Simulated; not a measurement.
Nudged elastic band run: Cl$_{3}$F$_{2}$HOTa

The input (input.yaml):

```yaml
crystal:
  periodic: [false, false, false]
  atoms:
    - { symbol: Ta, position_ang: [0.089213, 0.080614, -0.207576] }
    - { symbol: Cl, position_ang: [2.340815, -0.055385, -0.908362] }
    - { symbol: F, position_ang: [0.735173, 0.024545, 1.571042] }
    - { symbol: Cl, position_ang: [-0.491181, -0.012163, -2.479962] }
    - { symbol: Cl, position_ang: [-0.966794, 2.088448, 0.164649] }
    - { symbol: O, position_ang: [-0.937599, -1.457312, 0.152551] }
    - { symbol: H, position_ang: [-0.981384, -1.944737, 0.998737] }
    - { symbol: F, position_ang: [3.550459, -0.09981, 0.94492] }
magnetization:
  spin_polarized: true
  initial_magnetization: 1
basis:
  gaussian: { orbitals: def2-SVP }
hamiltonian:
  xc: pbe
neb:
  order_check: false
  images: 5
  f_tol: 0.05
  max_iterations: 60
  final_atoms:
    - { symbol: Ta, position_ang: [0.55971563, 0.18854142, 0.30650984] }
    - { symbol: Cl, position_ang: [1.99101766, -1.61781144, -0.85529404] }
    - { symbol: F, position_ang: [1.21011988, -0.19064343, 2.02501092] }
    - { symbol: Cl, position_ang: [0.39833307, 0.05146053, -2.23336042] }
    - { symbol: Cl, position_ang: [-0.85136701, 2.00318974, 0.52241165] }
    - { symbol: O, position_ang: [-0.78511931, -1.13266677, 0.37746281] }
    - { symbol: H, position_ang: [-1.26633659, -1.94131417, 0.14378359] }
    - { symbol: F, position_ang: [2.08233867, 1.26344412, -0.05052536] }
  initial_path:
    images:
      - { positions_ang: [[0.089213, 0.080614, -0.207576], [2.340815, -0.055385, -0.908362], [0.735173, 0.024545, 1.571042], [-0.491181, -0.012163, -2.479962], [-0.966794, 2.088448, 0.164649], [-0.937599, -1.457312, 0.152551], [-0.981384, -1.944737, 0.998737], [3.550459, -0.09981, 0.94492]] }
      - { positions_ang: [[0.05894313, 0.05325807, -0.13045878], [2.46507387, -0.03466517, -0.65148589], [0.52777035, 0.01995804, 1.69747257], [-0.37685792, -0.01381392, -2.46724778], [-1.05842145, 2.10355114, 0.13775032], [-0.95968896, -1.55612999, 0.13320275], [-1.18855881, -1.88549139, 0.96835742], [3.87044178, -0.06246678, 0.54840838]] }
      - { positions_ang: [[0.02867327, 0.02590214, -0.05334155], [2.58933274, -0.01394534, -0.39460978], [0.32036769, 0.01537107, 1.82390314], [-0.26253484, -0.01546484, -2.45453355], [-1.1500489, 2.11865428, 0.11085165], [-0.98177891, -1.65494798, 0.1138545], [-1.39573362, -1.82624578, 0.93797783], [4.19042456, -0.02512356, 0.15189677]] }
      - { positions_ang: [[-0.0015966, -0.00145379, 0.02377567], [2.71359161, 0.00677448, -0.13773367], [0.11296504, 0.01078411, 1.9503337], [-0.14821175, -0.01711576, -2.44181933], [-1.24167634, 2.13375742, 0.08395297], [-1.00386887, -1.75376597, 0.09450625], [-1.60290843, -1.76700017, 0.90759825], [4.51040734, 0.01221966, -0.24461485]] }
      - { positions_ang: [[0.18550748, 0.06187795, 0.11802039], [2.47273363, -0.53475416, -0.37692046], [0.47868332, -0.0563584, 1.97522611], [0.03396985, 0.005743, -2.37233303], [-1.11157323, 2.09023486, 0.23010586], [-0.93095235, -1.5467329, 0.18882511], [-1.49071782, -1.82510483, 0.65299336], [3.70105112, 0.42929448, -0.17991835]] }
      - { positions_ang: [[0.37261155, 0.12520968, 0.21226511], [2.23187564, -1.0762828, -0.61610725], [0.8444016, -0.12350092, 2.00011852], [0.21615146, 0.02860177, -2.30284672], [-0.98147012, 2.0467123, 0.37625876], [-0.85803583, -1.33969984, 0.28314396], [-1.3785272, -1.8832095, 0.39838848], [2.89169489, 0.8463693, -0.11522186]] }
      - { positions_ang: [[0.55971563, 0.18854142, 0.30650984], [1.99101766, -1.61781144, -0.85529404], [1.21011988, -0.19064343, 2.02501092], [0.39833307, 0.05146053, -2.23336042], [-0.85136701, 2.00318974, 0.52241165], [-0.78511931, -1.13266677, 0.37746281], [-1.26633659, -1.94131417, 0.14378359], [2.08233867, 1.26344412, -0.05052536]] }
```

Command:

```bash
$ dft run input.yaml --threads 4 --pin off --max-ram 5120MiB --backend cpu --events-out ev --progress --plain --runs-dir out
```

Output, in part (warnings, iteration lines, the closing report on the highest movable image, with atoms numbered from 0):

```
NEB end point (image 0): max|allowed force component| = 2.495e-2 eV/Å (the criterion of neb.relax_end_points is 1.000e-2)
NEB end point (image 6): max|allowed force component| = 9.672e-3 eV/Å (the criterion of neb.relax_end_points is 1.000e-2)
NEB iter   1: max|band force component| = 1.788e1 eV/Å  barrier→ = 3.7540 eV  barrier← = 6.1363 eV  Δτ_max = 0.2000 Å  (569 SCF iters)
NEB iter   2: max|band force component| = 4.439e0 eV/Å  barrier→ = 1.3391 eV  barrier← = 3.7213 eV  Δτ_max = 0.2000 Å  (220 SCF iters)
NEB iter   3: max|band force component| = 2.344e0 eV/Å  barrier→ = 0.6535 eV  barrier← = 3.0357 eV  Δτ_max = 0.1975 Å  (214 SCF iters)
NEB iter   4: max|band force component| = 1.972e0 eV/Å  barrier→ = 0.4781 eV  barrier← = 2.8603 eV  Δτ_max = 0.1976 Å  (219 SCF iters)
NEB iter   5: max|band force component| = 1.319e0 eV/Å  barrier→ = 0.3538 eV  barrier← = 2.7361 eV  Δτ_max = 0.2000 Å  (228 SCF iters)
NEB iter   6: max|band force component| = 1.177e0 eV/Å  barrier→ = 0.2166 eV  barrier← = 2.5988 eV  Δτ_max = 0.2000 Å  (244 SCF iters)
NEB iter   7: max|band force component| = 5.889e-1 eV/Å  barrier→ = 0.0942 eV  barrier← = 2.4764 eV  Δτ_max = 0.2000 Å  (237 SCF iters)
NEB iter   8: max|band force component| = 7.611e-1 eV/Å  barrier→ = 0.0348 eV  barrier← = 2.4171 eV  Δτ_max = 0.1006 Å  (255 SCF iters)
NEB iter   9: max|band force component| = 6.597e-1 eV/Å  barrier→ = 0.0000 eV  barrier← = 2.3822 eV  Δτ_max = 0.1010 Å  (216 SCF iters)
NEB iter  10: max|band force component| = 5.765e-1 eV/Å  barrier→ = 0.0000 eV  barrier← = 2.3822 eV  Δτ_max = 0.1003 Å  (239 SCF iters)
NEB iter  11: max|band force component| = 5.911e-1 eV/Å  barrier→ = 0.0000 eV  barrier← = 2.3822 eV  Δτ_max = 0.1003 Å  (214 SCF iters)
NEB iter  12: max|band force component| = 5.100e-1 eV/Å  barrier→ = 0.0000 eV  barrier← = 2.3822 eV  Δτ_max = 0.1003 Å  (210 SCF iters)
NEB iter  13: max|band force component| = 5.660e-1 eV/Å  barrier→ = 0.0000 eV  barrier← = 2.3822 eV  Δτ_max = 0.1003 Å  (201 SCF iters)
NEB iter  14: max|band force component| = 6.545e-1 eV/Å  barrier→ = 0.0000 eV  barrier← = 2.3822 eV  Δτ_max = 0.1003 Å  (198 SCF iters)
NEB iter  15: max|band force component| = 8.014e-1 eV/Å  barrier→ = 0.0000 eV  barrier← = 2.3822 eV  Δτ_max = 0.1003 Å  (204 SCF iters)
NEB iter  16: max|band force component| = 9.285e-1 eV/Å  barrier→ = 0.0000 eV  barrier← = 2.3822 eV  Δτ_max = 0.2000 Å  (202 SCF iters)
NEB iter  17: max|band force component| = 1.311e0 eV/Å  barrier→ = 0.0000 eV  barrier← = 2.3822 eV  Δτ_max = 0.2000 Å  (216 SCF iters)
NEB iter  18: max|band force component| = 1.453e0 eV/Å  barrier→ = 0.0000 eV  barrier← = 2.3822 eV  Δτ_max = 0.2000 Å  (215 SCF iters)
NEB iter  19: max|band force component| = 8.711e-1 eV/Å  barrier→ = 0.0000 eV  barrier← = 2.3822 eV  Δτ_max = 0.2000 Å  (216 SCF iters)
NEB iter  20: max|band force component| = 5.854e-1 eV/Å  barrier→ = 0.0000 eV  barrier← = 2.3822 eV  Δτ_max = 0.1537 Å  (225 SCF iters)
NEB iter  21: max|band force component| = 4.155e-1 eV/Å  barrier→ = -0.0319 eV  barrier← = 2.3504 eV  CI = image 1  Δτ_max = 0.1981 Å  (241 SCF iters)
NEB iter  22: max|band force component| = 4.176e-1 eV/Å  barrier→ = -0.0125 eV  barrier← = 2.3697 eV  CI = image 1  Δτ_max = 0.1022 Å  (251 SCF iters)
NEB iter  23: max|band force component| = 2.678e-1 eV/Å  barrier→ = -0.0059 eV  barrier← = 2.3764 eV  CI = image 1  Δτ_max = 0.0997 Å  (238 SCF iters)
NEB iter  24: max|band force component| = 5.574e-1 eV/Å  barrier→ = -0.0020 eV  barrier← = 2.3802 eV  CI = image 1  Δτ_max = 0.0501 Å  (231 SCF iters)
NEB iter  25: max|band force component| = 4.657e-1 eV/Å  barrier→ = -0.0011 eV  barrier← = 2.3812 eV  CI = image 1  Δτ_max = 0.0502 Å  (221 SCF iters)
NEB iter  26: max|band force component| = 5.219e-1 eV/Å  barrier→ = -0.0006 eV  barrier← = 2.3817 eV  CI = image 1  Δτ_max = 0.0995 Å  (210 SCF iters)
NEB iter  27: max|band force component| = 6.686e-1 eV/Å  barrier→ = -0.0005 eV  barrier← = 2.3818 eV  CI = image 1  Δτ_max = 0.0500 Å  (214 SCF iters)
NEB iter  28: max|band force component| = 6.112e-1 eV/Å  barrier→ = -0.0012 eV  barrier← = 2.3811 eV  CI = image 1  Δτ_max = 0.0498 Å  (206 SCF iters)
NEB iter  29: max|band force component| = 5.878e-1 eV/Å  barrier→ = -0.0007 eV  barrier← = 2.3815 eV  CI = image 1  Δτ_max = 0.0991 Å  (207 SCF iters)
NEB iter  30: max|band force component| = 5.342e-1 eV/Å  barrier→ = -0.0005 eV  barrier← = 2.3817 eV  CI = image 1  Δτ_max = 0.0993 Å  (204 SCF iters)
NEB iter  31: max|band force component| = 5.259e-1 eV/Å  barrier→ = -0.0004 eV  barrier← = 2.3818 eV  CI = image 1  Δτ_max = 0.0474 Å  (207 SCF iters)
NEB iter  32: max|band force component| = 3.853e-1 eV/Å  barrier→ = -0.0004 eV  barrier← = 2.3819 eV  CI = image 1  Δτ_max = 0.0502 Å  (202 SCF iters)
NEB iter  33: max|band force component| = 3.413e-1 eV/Å  barrier→ = -0.0003 eV  barrier← = 2.3819 eV  CI = image 1  Δτ_max = 0.0501 Å  (193 SCF iters)
NEB iter  34: max|band force component| = 2.628e-1 eV/Å  barrier→ = -0.0003 eV  barrier← = 2.3819 eV  CI = image 1  Δτ_max = 0.0440 Å  (194 SCF iters)
NEB iter  35: max|band force component| = 1.540e-1 eV/Å  barrier→ = -0.0004 eV  barrier← = 2.3818 eV  CI = image 1  Δτ_max = 0.0234 Å  (181 SCF iters)
NEB iter  36: max|band force component| = 8.171e-2 eV/Å  barrier→ = -0.0003 eV  barrier← = 2.3819 eV  CI = image 1  Δτ_max = 0.0114 Å  (185 SCF iters)
NEB iter  37: max|band force component| = 4.497e-2 eV/Å  barrier→ = -0.0002 eV  barrier← = 2.3820 eV  CI = image 1  Δτ_max = 0.0000 Å  (700 SCF iters)
Total energy: -46583.05569839 eV, -1711.8957217864 hartree
Atom 0 at     0.095288     0.082509    -0.216825 Å, force     0.014480     0.009212     0.001658 eV/Å
Atom 1 at     2.345045    -0.121463    -0.903276 Å, force     0.000668    -0.000498     0.006228 eV/Å
Atom 2 at     0.729715     0.063600     1.566723 Å, force    -0.001905    -0.000418    -0.001701 eV/Å
Atom 3 at    -0.477284    -0.058830    -2.487957 Å, force    -0.000350     0.000053     0.003699 eV/Å
Atom 4 at    -0.919006     2.122695     0.091949 Å, force    -0.000663     0.000528     0.000446 eV/Å
Atom 5 at    -0.961952    -1.425654     0.182206 Å, force    -0.017015    -0.016158    -0.016926 eV/Å
Atom 6 at    -1.013496    -1.883728     1.044272 Å, force     0.010906     0.007894     0.011964 eV/Å
Atom 7 at     3.540392    -0.154929     0.958908 Å, force    -0.006120    -0.000613    -0.005367 eV/Å
Dipole moment:    -0.656942    -0.232833     0.047505 e Å
```

The run converged. The highest image is an end point: on this band no image between the ends rises above it.

Final band (atoms are numbered from 1 in the order of the input):

```csv
image,path coordinate (Å),energy (eV),Ta1–F8 (Å)
0,0.00,0.000,3.65
1,0.02,0.000,3.65
2,0.92,-0.048,3.31
3,1.83,-0.735,2.36
4,2.73,-2.073,1.91
5,3.63,-2.313,1.90
6,4.53,-2.382,1.90
```

Time of the run: 11 min on 4 threads of Arm Neoverse V2, with other jobs on the host, peak memory 0.39 GiB.
